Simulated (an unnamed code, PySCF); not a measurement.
Some isomers of C2H4N, charge -1, singlet:

A. [CH-]=NC
B. C1C[N-]1
C. [CH-]1CN1
D. C=N[CH2-]

Quantity: relative energy (enthalpy at 298 K, with B3LYP-D3(BJ) rigid-rotor harmonic-oscillator terms from PySCF), kcal/mol. Each molecule is optimised on its own at B3LYP-D3(BJ)/def2-TZVP (unnamed code), one conformer each, not searched for the lowest. Valence correlation only, unless marked. No spin-orbit coupling. Non-relativistic. CBS(X,Y): correlation extrapolated as X^-3; Hartree-Fock from the larger set. [CCSD(T)-MP2]/basis is that difference in the basis named. Anions need diffuse functions, which plain sets lack and def2-D sets hold few of. Values are relative to the lowest entry of each level; other isomers of the formula, not listed, may lie lower.

```json
[
 {"": "A", "TPSS/def2-TZVPD (PySCF)": "11.8", "r2SCAN/def2-TZVPD (unnamed code)": "13.6", "LC-wPBE-D3(BJ)/def2-TZVPD (unnamed code + dftd3)": "9.4", "RI-MP2/CBS(aug-cc-pVTZ,aug-cc-pVQZ)+[CCSD(T)-MP2]/aug-cc-pVTZ (unnamed code)": "7.9"},
 {"": "B", "TPSS/def2-TZVPD (PySCF)": "13.3", "r2SCAN/def2-TZVPD (unnamed code)": "14.5", "LC-wPBE-D3(BJ)/def2-TZVPD (unnamed code + dftd3)": "7.7", "RI-MP2/CBS(aug-cc-pVTZ,aug-cc-pVQZ)+[CCSD(T)-MP2]/aug-cc-pVTZ (unnamed code)": "12.9"},
 {"": "C", "TPSS/def2-TZVPD (PySCF)": "36.2", "r2SCAN/def2-TZVPD (unnamed code)": "37.3", "LC-wPBE-D3(BJ)/def2-TZVPD (unnamed code + dftd3)": "30.4", "RI-MP2/CBS(aug-cc-pVTZ,aug-cc-pVQZ)+[CCSD(T)-MP2]/aug-cc-pVTZ (unnamed code)": "33.0"},
 {"": "D", "TPSS/def2-TZVPD (PySCF)": "0.0", "r2SCAN/def2-TZVPD (unnamed code)": "0.0", "LC-wPBE-D3(BJ)/def2-TZVPD (unnamed code + dftd3)": "0.0", "RI-MP2/CBS(aug-cc-pVTZ,aug-cc-pVQZ)+[CCSD(T)-MP2]/aug-cc-pVTZ (unnamed code)": "0.0"}
]
```
